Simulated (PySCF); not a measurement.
## Relativistic effects on the NMR shieldings of Zr(SMe)F3 (SMILES C[S][Zr]([F])([F])[F])

Geometry:
```tsv
atom	x (Å)	y (Å)	z (Å)
Zr1	-0.225	0.720	-1.393
S2	-0.665	0.880	0.983
C3	0.195	-0.668	1.470
H4	-0.368	-1.553	1.142
H5	0.249	-0.672	2.566
H6	1.223	-0.708	1.080
F7	1.659	0.698	-1.640
F8	-1.059	2.195	-2.242
F9	-0.877	-0.960	-1.993
```

Method: GIAO shieldings at PBE0/pcSseg-1 (x2c-TZVPall-2c with s functions decontracted on Zr, pcSseg-1 with s functions decontracted on S), no solvent, finite nuclei, PBE0-D3(BJ)/def2-SVP geometry; PySCF 2.14.0.

Equivalent atoms are averaged.

Isotropic shieldings, spin-free X2C:
```csv
atoms,σ (ppm)
Zr1,1318
S2,302.3
F7/F8/F9,-24.4
C3,168.8
H4/H5/H6,28.53
```

**Question.** What does spin–orbit coupling add to each value?

**Answer.** 
| atoms | place against the nearest atom past Zn | spin change | σ, full (ppm) |
| --- | --- | --- | --- |
| Zr1 | itself | +374 | 1692 |
| S2 | bonded | +24.7 | 327.0 |
| F7/F8/F9 | bonded | -1.1 | -25.5 |
| C3 | 2 bonds away | +2.4 | 171.2 |
| H4/H5/H6 | 3 bonds away | -0.11 | 28.42 |

Spin change: spin–orbit X2C less spin-free X2C; at a heavy nucleus it also holds the spin-dependent field terms, which shield all compounds of the element alike (a few ppm at F already). Among H and C the largest spin change is at C3 (2 bonds away): shielded by 2.4 ppm, so its chemical shift falls against a spin-free estimate.

**Question.** How much does spin–orbit coupling lower the total energy, and what happens to the HOMO–LUMO gap?

**Answer.** With screened-nuclear spin–orbit coupling the energy falls by 5.2 eV, nearly all of it in the cores of the heavy atoms; the gap stays at 5.70 eV.

Of two timed runs behind this (inputs of 9 atoms), the shorter took 50 s of wall time and the longer 3 min, on one thread of Arm Neoverse V1. The hosts were shared, so the times are rough.
